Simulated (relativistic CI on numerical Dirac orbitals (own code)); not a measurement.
Computed by Dirac-Coulomb-Breit CI, orbitals from a KLI potential per configuration, model QED (radiative potential, 1s self-energy scaled to tabulated hydrogen-like ionisation energies), unscaled Slater integrals (own radial code, finite nucleus).

The strongest absorption lines from the ground level of an ion, among the configurations computed and to levels below about 405 eV (vacuum wavelength in Å, gf): 35.940 (1.5), 40.855 (4.9), 40.878 (2.3), 41.144 (3), 48.317 (13), 48.337 (26), 48.570 (19), 59.744 (1.5).

**Question.** Which ion is it?
A. Mt34+
B. Mt32+
C. Mt30+
D. Sg29+

**Answer.** B. Mt32+ has 77 electrons and the ground level 5s2 5p6 5d9 2D_5/2; the strongest line goes to 5s2 5p6 5d8 5f 2F°_7/2. The pattern of lines fixes the number of electrons, and along that sequence the line energies rise steadily with the charge (about as its square where n changes within one kind of shell, about linearly where n is kept but much faster in heavy ions where fine structure, which grows about as Z⁴, sets the gap, and irregularly where shells cross), which fixes Z. Configurations outside the model, such as inner-shell arrays, can give stronger lines. At this charge energies of transitions that change n are usually good to better than 1 %, and those within a shell (Δn = 0) to a few per cent.

LS names give the leading component of a level, which can be under half, so a name can repeat, a term be missing and a line seem to break the LS rules.

Cost: the calculation behind this took 4.6 s on one thread of Arm Neoverse N1. The host was shared with other jobs, which can slow a run.
